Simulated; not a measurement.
## Molecular dynamics of ClH3Sn

Input file:

```yaml
crystal:
  periodic: [false, false, false]
  atoms:
    - { symbol: Sn, position_ang: [0.253809, 0.0, -0.46316] }
    - { symbol: Cl, position_ang: [1.316171, 0.0, 2.012579] }
    - { symbol: H, position_ang: [1.854547, 0.0, 0.414049] }
    - { symbol: H, position_ang: [-0.815964, 1.36909, -0.347534] }
    - { symbol: H, position_ang: [-0.815964, -1.36909, -0.347534] }
basis:
  gaussian: { orbitals: def2-TZVP }
hamiltonian:
  xc: pbe
md:
  timestep: 0.5
  n_steps: 200
  ensemble: nve
  temperature: 300.0
  initial_velocities: maxwell_boltzmann
  seed: 2633
```

Run as:

```bash
$ dft run input.yaml --threads 2 --pin off --max-ram 3072MiB --backend cpu --events-out ev --progress --plain --runs-dir out
```

It starts at the highest image of a converged band, a first-order saddle point between two minima.

Output, in part (one step line in 3, the closing report, with atoms numbered from 0):

```
md step     0: t =     0.00 fs  T =   300.0 K  F+E_penalty+E_count = -18396.83702235 eV  E_kin = 0.116334 eV  conserved = -18396.72068835 eV  (28 SCF iters)
md step     3: t =     1.50 fs  T =   290.4 K  F+E_penalty+E_count = -18396.83325861 eV  E_kin = 0.112595 eV  conserved = -18396.72066380 eV  (31 SCF iters)
md step     6: t =     3.00 fs  T =   269.8 K  F+E_penalty+E_count = -18396.82524161 eV  E_kin = 0.104633 eV  conserved = -18396.72060882 eV  (31 SCF iters)
md step     9: t =     4.50 fs  T =   257.1 K  F+E_penalty+E_count = -18396.82026740 eV  E_kin = 0.099697 eV  conserved = -18396.72057059 eV  (31 SCF iters)
md step    12: t =     6.00 fs  T =   265.5 K  F+E_penalty+E_count = -18396.82354469 eV  E_kin = 0.102971 eV  conserved = -18396.72057362 eV  (31 SCF iters)
md step    15: t =     7.50 fs  T =   295.2 K  F+E_penalty+E_count = -18396.83505679 eV  E_kin = 0.114465 eV  conserved = -18396.72059165 eV  (31 SCF iters)
md step    18: t =     9.00 fs  T =   341.2 K  F+E_penalty+E_count = -18396.85289207 eV  E_kin = 0.132310 eV  conserved = -18396.72058159 eV  (28 SCF iters)
md step    21: t =    10.50 fs  T =   408.5 K  F+E_penalty+E_count = -18396.87894507 eV  E_kin = 0.158420 eV  conserved = -18396.72052543 eV  (30 SCF iters)
md step    24: t =    12.00 fs  T =   518.7 K  F+E_penalty+E_count = -18396.92157439 eV  E_kin = 0.201141 eV  conserved = -18396.72043384 eV  (30 SCF iters)
md step    27: t =    13.50 fs  T =   706.0 K  F+E_penalty+E_count = -18396.99411354 eV  E_kin = 0.273771 eV  conserved = -18396.72034250 eV  (30 SCF iters)
md step    30: t =    15.00 fs  T =  1004.2 K  F+E_penalty+E_count = -18397.10971079 eV  E_kin = 0.389392 eV  conserved = -18396.72031905 eV  (29 SCF iters)
md step    33: t =    16.50 fs  T =  1424.1 K  F+E_penalty+E_count = -18397.27266846 eV  E_kin = 0.552234 eV  conserved = -18396.72043401 eV  (28 SCF iters)
md step    36: t =    18.00 fs  T =  1934.8 K  F+E_penalty+E_count = -18397.47094048 eV  E_kin = 0.750260 eV  conserved = -18396.72068087 eV  (28 SCF iters)
md step    39: t =    19.50 fs  T =  2469.9 K  F+E_penalty+E_count = -18397.67872663 eV  E_kin = 0.957775 eV  conserved = -18396.72095131 eV  (26 SCF iters)
md step    42: t =    21.00 fs  T =  2961.6 K  F+E_penalty+E_count = -18397.86961527 eV  E_kin = 1.148464 eV  conserved = -18396.72115133 eV  (27 SCF iters)
md step    45: t =    22.50 fs  T =  3364.7 K  F+E_penalty+E_count = -18398.02604173 eV  E_kin = 1.304750 eV  conserved = -18396.72129169 eV  (28 SCF iters)
md step    48: t =    24.00 fs  T =  3649.3 K  F+E_penalty+E_count = -18398.13651013 eV  E_kin = 1.415109 eV  conserved = -18396.72140129 eV  (28 SCF iters)
md step    51: t =    25.50 fs  T =  3792.5 K  F+E_penalty+E_count = -18398.19209142 eV  E_kin = 1.470655 eV  conserved = -18396.72143622 eV  (28 SCF iters)
md step    54: t =    27.00 fs  T =  3791.5 K  F+E_penalty+E_count = -18398.19162285 eV  E_kin = 1.470253 eV  conserved = -18396.72136958 eV  (27 SCF iters)
md step    57: t =    28.50 fs  T =  3672.6 K  F+E_penalty+E_count = -18398.14539333 eV  E_kin = 1.424141 eV  conserved = -18396.72125187 eV  (25 SCF iters)
md step    60: t =    30.00 fs  T =  3476.3 K  F+E_penalty+E_count = -18398.06921060 eV  E_kin = 1.348052 eV  conserved = -18396.72115825 eV  (27 SCF iters)
md step    63: t =    31.50 fs  T =  3232.5 K  F+E_penalty+E_count = -18397.97461584 eV  E_kin = 1.253484 eV  conserved = -18396.72113231 eV  (27 SCF iters)
md step    66: t =    33.00 fs  T =  2945.5 K  F+E_penalty+E_count = -18397.86334694 eV  E_kin = 1.142192 eV  conserved = -18396.72115495 eV  (27 SCF iters)
md step    69: t =    34.50 fs  T =  2602.1 K  F+E_penalty+E_count = -18397.73018947 eV  E_kin = 1.009038 eV  conserved = -18396.72115136 eV  (27 SCF iters)
md step    72: t =    36.00 fs  T =  2200.1 K  F+E_penalty+E_count = -18397.57416357 eV  E_kin = 0.853156 eV  conserved = -18396.72100743 eV  (27 SCF iters)
md step    75: t =    37.50 fs  T =  1787.9 K  F+E_penalty+E_count = -18397.41399361 eV  E_kin = 0.693320 eV  conserved = -18396.72067349 eV  (27 SCF iters)
md step    78: t =    39.00 fs  T =  1478.9 K  F+E_penalty+E_count = -18397.29380304 eV  E_kin = 0.573504 eV  conserved = -18396.72029878 eV  (28 SCF iters)
md step    81: t =    40.50 fs  T =  1397.6 K  F+E_penalty+E_count = -18397.26215206 eV  E_kin = 0.541958 eV  conserved = -18396.72019362 eV  (27 SCF iters)
md step    84: t =    42.00 fs  T =  1577.4 K  F+E_penalty+E_count = -18397.33218792 eV  E_kin = 0.611699 eV  conserved = -18396.72048913 eV  (27 SCF iters)
md step    87: t =    43.50 fs  T =  1919.7 K  F+E_penalty+E_count = -18397.46537692 eV  E_kin = 0.744428 eV  conserved = -18396.72094886 eV  (27 SCF iters)
md step    90: t =    45.00 fs  T =  2268.9 K  F+E_penalty+E_count = -18397.60108032 eV  E_kin = 0.879826 eV  conserved = -18396.72125434 eV  (27 SCF iters)
md step    93: t =    46.50 fs  T =  2518.0 K  F+E_penalty+E_count = -18397.69776023 eV  E_kin = 0.976449 eV  conserved = -18396.72131107 eV  (28 SCF iters)
md step    96: t =    48.00 fs  T =  2645.0 K  F+E_penalty+E_count = -18397.74690059 eV  E_kin = 1.025677 eV  conserved = -18396.72122391 eV  (25 SCF iters)
md step    99: t =    49.50 fs  T =  2679.8 K  F+E_penalty+E_count = -18397.76030800 eV  E_kin = 1.039179 eV  conserved = -18396.72112912 eV  (27 SCF iters)
md step   102: t =    51.00 fs  T =  2656.9 K  F+E_penalty+E_count = -18397.75140204 eV  E_kin = 1.030295 eV  conserved = -18396.72110737 eV  (27 SCF iters)
md step   105: t =    52.50 fs  T =  2585.1 K  F+E_penalty+E_count = -18397.72359719 eV  E_kin = 1.002435 eV  conserved = -18396.72116268 eV  (27 SCF iters)
md step   108: t =    54.00 fs  T =  2445.8 K  F+E_penalty+E_count = -18397.66964151 eV  E_kin = 0.948415 eV  conserved = -18396.72122619 eV  (27 SCF iters)
md step   111: t =    55.50 fs  T =  2219.8 K  F+E_penalty+E_count = -18397.58196091 eV  E_kin = 0.860800 eV  conserved = -18396.72116083 eV  (27 SCF iters)
md step   114: t =    57.00 fs  T =  1935.5 K  F+E_penalty+E_count = -18397.47141580 eV  E_kin = 0.750550 eV  conserved = -18396.72086577 eV  (27 SCF iters)
md step   117: t =    58.50 fs  T =  1698.0 K  F+E_penalty+E_count = -18397.37894873 eV  E_kin = 0.658465 eV  conserved = -18396.72048402 eV  (27 SCF iters)
md step   120: t =    60.00 fs  T =  1635.0 K  F+E_penalty+E_count = -18397.35441961 eV  E_kin = 0.634032 eV  conserved = -18396.72038720 eV  (27 SCF iters)
md step   123: t =    61.50 fs  T =  1777.4 K  F+E_penalty+E_count = -18397.40991409 eV  E_kin = 0.689239 eV  conserved = -18396.72067552 eV  (27 SCF iters)
md step   126: t =    63.00 fs  T =  2029.3 K  F+E_penalty+E_count = -18397.50792630 eV  E_kin = 0.786914 eV  conserved = -18396.72101253 eV  (27 SCF iters)
md step   129: t =    64.50 fs  T =  2274.6 K  F+E_penalty+E_count = -18397.60315800 eV  E_kin = 0.882036 eV  conserved = -18396.72112241 eV  (26 SCF iters)
md step   132: t =    66.00 fs  T =  2471.4 K  F+E_penalty+E_count = -18397.67941085 eV  E_kin = 0.958372 eV  conserved = -18396.72103914 eV  (26 SCF iters)
md step   135: t =    67.50 fs  T =  2647.5 K  F+E_penalty+E_count = -18397.74757785 eV  E_kin = 1.026664 eV  conserved = -18396.72091384 eV  (26 SCF iters)
md step   138: t =    69.00 fs  T =  2848.4 K  F+E_penalty+E_count = -18397.82540512 eV  E_kin = 1.104549 eV  conserved = -18396.72085627 eV  (27 SCF iters)
md step   141: t =    70.50 fs  T =  3095.3 K  F+E_penalty+E_count = -18397.92121950 eV  E_kin = 1.200310 eV  conserved = -18396.72090979 eV  (27 SCF iters)
md step   144: t =    72.00 fs  T =  3367.2 K  F+E_penalty+E_count = -18398.02678243 eV  E_kin = 1.305714 eV  conserved = -18396.72106824 eV  (27 SCF iters)
md step   147: t =    73.50 fs  T =  3602.2 K  F+E_penalty+E_count = -18398.11811314 eV  E_kin = 1.396846 eV  conserved = -18396.72126754 eV  (27 SCF iters)
md step   150: t =    75.00 fs  T =  3721.8 K  F+E_penalty+E_count = -18398.16463278 eV  E_kin = 1.443241 eV  conserved = -18396.72139200 eV  (27 SCF iters)
md step   153: t =    76.50 fs  T =  3671.4 K  F+E_penalty+E_count = -18398.14505342 eV  E_kin = 1.423706 eV  conserved = -18396.72134732 eV  (25 SCF iters)
md step   156: t =    78.00 fs  T =  3451.8 K  F+E_penalty+E_count = -18398.05972524 eV  E_kin = 1.338538 eV  conserved = -18396.72118703 eV  (27 SCF iters)
md step   159: t =    79.50 fs  T =  3105.3 K  F+E_penalty+E_count = -18397.92523973 eV  E_kin = 1.204176 eV  conserved = -18396.72106332 eV  (27 SCF iters)
md step   162: t =    81.00 fs  T =  2672.6 K  F+E_penalty+E_count = -18397.75738375 eV  E_kin = 1.036387 eV  conserved = -18396.72099640 eV  (27 SCF iters)
md step   165: t =    82.50 fs  T =  2183.6 K  F+E_penalty+E_count = -18397.56764142 eV  E_kin = 0.846765 eV  conserved = -18396.72087643 eV  (28 SCF iters)
md step   168: t =    84.00 fs  T =  1686.3 K  F+E_penalty+E_count = -18397.37456754 eV  E_kin = 0.653902 eV  conserved = -18396.72066517 eV  (29 SCF iters)
md step   171: t =    85.50 fs  T =  1256.5 K  F+E_penalty+E_count = -18397.20770033 eV  E_kin = 0.487255 eV  conserved = -18396.72044565 eV  (29 SCF iters)
md step   174: t =    87.00 fs  T =   972.2 K  F+E_penalty+E_count = -18397.09732137 eV  E_kin = 0.377009 eV  conserved = -18396.72031223 eV  (29 SCF iters)
md step   177: t =    88.50 fs  T =   880.9 K  F+E_penalty+E_count = -18397.06190370 eV  E_kin = 0.341598 eV  conserved = -18396.72030576 eV  (29 SCF iters)
md step   180: t =    90.00 fs  T =   984.8 K  F+E_penalty+E_count = -18397.10230961 eV  E_kin = 0.381901 eV  conserved = -18396.72040823 eV  (29 SCF iters)
md step   183: t =    91.50 fs  T =  1247.5 K  F+E_penalty+E_count = -18397.20429256 eV  E_kin = 0.483742 eV  conserved = -18396.72055097 eV  (28 SCF iters)
md step   186: t =    93.00 fs  T =  1617.6 K  F+E_penalty+E_count = -18397.34790551 eV  E_kin = 0.627257 eV  conserved = -18396.72064814 eV  (29 SCF iters)
md step   189: t =    94.50 fs  T =  2056.6 K  F+E_penalty+E_count = -18397.51822335 eV  E_kin = 0.797526 eV  conserved = -18396.72069753 eV  (28 SCF iters)
md step   192: t =    96.00 fs  T =  2538.3 K  F+E_penalty+E_count = -18397.70514439 eV  E_kin = 0.984311 eV  conserved = -18396.72083291 eV  (27 SCF iters)
md step   195: t =    97.50 fs  T =  3008.9 K  F+E_penalty+E_count = -18397.88792590 eV  E_kin = 1.166775 eV  conserved = -18396.72115064 eV  (27 SCF iters)
md step   198: t =    99.00 fs  T =  3365.8 K  F+E_penalty+E_count = -18398.02666485 eV  E_kin = 1.305188 eV  conserved = -18396.72147673 eV  (27 SCF iters)
md step   200: t =   100.00 fs  T =  3490.5 K  F+E_penalty+E_count = -18398.07511062 eV  E_kin = 1.353538 eV  conserved = -18396.72157282 eV  (26 SCF iters)
Total energy: -18398.07515674 eV, -676.1167913471 hartree
Atom 0 at     0.257137     0.000930    -0.437552 Å, force     0.839625    -0.054993     1.169537 eV/Å
Atom 1 at     1.294114    -0.002017     2.000432 Å, force    -0.968287     0.021690    -1.859359 eV/Å
Atom 2 at     1.699467    -0.064171    -1.365243 Å, force     0.067368     0.013943     0.017326 eV/Å
Atom 3 at    -0.510389     1.541866    -0.787189 Å, force     0.026793    -0.538374     0.355827 eV/Å
Atom 4 at    -0.582701    -1.516242    -0.717189 Å, force     0.034500     0.557735     0.316669 eV/Å
Dipole moment:    -0.362261     0.007955    -0.661127 e Å
```

The run went to its last step. The conserved energy stayed within 0.18 meV per atom of its start (net change -0.18 meV per atom), so the integration is sound. The kinetic energy rose, since the run started high on the potential surface and went downhill. A run of 0.1 ps of so small a system gives no equilibrium averages. The orbitals stay closed-shell, which can raise the energy where a bond breaks towards radicals; this wasn't checked here.

Between its relaxed ends the band would form Cl2–H3 and break Sn1–H3. These pairs go: Cl2–H3 1.69 → 3.39 Å, Sn1–H3 1.83 → 1.72 Å. In the last frame they stand as before the step (other bonds may differ from the relaxed reactants and products). It ends as one piece, ClH3Sn. Pairs count as bonded within 1.25 times the sum of covalent radii (0.12 Å more for H–H).

Last frame:

```xyz
5
Properties=species:S:1:pos:R:3
Sn 0.257 0.001 -0.438
Cl 1.294 -0.002 2.000
H 1.700 -0.064 -1.365
H -0.510 1.542 -0.787
H -0.583 -1.516 -0.717
```

Run time: 4.2 min on 2 threads of Arm Neoverse V1, on a shared host, peak memory 0.16 GiB.
